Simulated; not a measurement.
Reaction (redistribution): `O[SiH](F)[AlH2]` + `[AlH2][NH]CS` → `[AlH2][NH][AlH2]` + `O[SiH](F)CS`

Computed with an electronic-structure code on PBE0-D4/def2-TZVP structures; ΔE is electronic, products minus reactants. CBS: MP2 limit from def2 TZ/QZ plus the TZ coupled-cluster correction, frozen cores. Functionals use def2-TZVPP. B3LYP here is the variant with VWN-RPA as its local correlation; programs differ in this. Each species was taken in one conformer, which may not be the lowest.

```csv
level,ΔE (kcal/mol),difference from CCSD(T)/CBS
PBE-D4,-40.1,6.0
r2SCAN-D4,-46.0,0.1
B3LYP-D4,-43.7,2.4
B2PLYP,-45.4,0.7
B3LYP,-42.9,3.2
CCSD/def2-TZVPP,-45.8,0.3
CCSD(T)/def2-TZVPP,-45.9,0.2
SCS-MP2/def2-QZVPP,-47.5,-1.4
HF/CBS(def2),-45.5,0.6
MP2/CBS(def2),-49.0,-2.9
CCSD(T)/CBS,-46.1,0
```

Largest T1 diagnostic among the species: 0.012.

The D4 term adds −0.9 kcal/mol with B3LYP and −0.4 kcal/mol with PBE0; it sums over pairs of atoms, weighted by their polarisabilities, and B3LYP, whose exchange is more repulsive, gets the larger term. From PBE to PBE0 (25 % exact exchange), in def2-TZVPP and without D4, ΔE moves by −2.0 kcal/mol.

CCSD(T)/CBS has its own doubt, a few kJ/mol and more with outer-core shells, so smaller differences from it don't rank the levels.

Wall-clock times of runs on species here (8 to 10 atoms): PBE-D4/def2-TZVPP single point (4 runs), 1.9 to 2.4 s each on 2 to 4 threads; PBE0-D4/def2-TZVP vibrational analysis (3 runs), 60 s to 2.2 min each on 2 threads. They ran on various AMD EPYC, Arm Neoverse and Intel Xeon processors. The hosts were shared, so the times are rough. The program was a development build.
